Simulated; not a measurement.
The protactinium ion Pa6+ is in [Hg] 6p5. Method: scalar-relativistic Kohn-Sham, BLYP, spin-polarised, spherical densities, finite nucleus; Fermi nuclear charge, rms radius of each element as measured or else 0.836 A^(1/3) + 0.57 fm; computed with a radial shooting solver on a logarithmic mesh with Libxc functionals. Open shells are filled with parallel spins first. One electron is removed from 5p, 5d, 6p, 6s in turn, with full relaxation. Which removal costs least, and what does each cost?

Answer. 6p 88.404 eV; 6s 116.04 eV; 5d 172.54 eV; 5p 278.38 eV. The 6p electron leaves first.

Run times: 5 timed runs behind this took 0.26 to 0.28 s of wall time each (median 0.26 s), on one thread (processor not recorded).
